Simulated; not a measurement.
Species: P2+. Configuration: [Ne] 3s1 3p1 4f1 (not the ground configuration). Calculated with a radial shooting solver on a logarithmic mesh with Libxc functionals: Dirac Kohn-Sham, SOGGA, spin-unpolarised, spherical densities, point nucleus; open shells fill j = l - 1/2 first.

Normalised radial functions P(r) = r R(r) (large component), r in bohr:

r	2s1/2	2p3/2
0.006587	0.1853	0.0045
0.009984	0.2659	0.0100
0.01501	0.3687	0.0217
0.02258	0.4900	0.0464
0.03423	0.6104	0.0978
0.05147	0.6732	0.1952
0.0774	0.5918	0.3678
0.1164	0.2619	0.6378
0.1764	-0.3607	0.9914
0.2653	-1.0632	1.2996
0.399	-1.4409	1.3676
0.6049	-1.1926	1.0640
0.9096	-0.5836	0.5556
1.368	-0.1454	0.1665
2.057	-0.0141	0.0224
3.118	-0.0003	0.0008
4.689	0.0000	0.0000
7.052	0.0000	0.0000
10.69	0.0000	0.0000
16.08	0.0000	0.0000

2s1/2: eigenvalue -207.74 eV, 1 radial node at r = 0.142 bohr, <r> = 0.519 bohr, 90 % of the charge inside 0.814 bohr. 2p3/2: eigenvalue -158.27 eV, 0 radial nodes, <r> = 0.484 bohr, 90 % of the charge inside 0.808 bohr.

Timing: the calculation behind this took 0.1 s of wall time on one thread (processor not recorded).
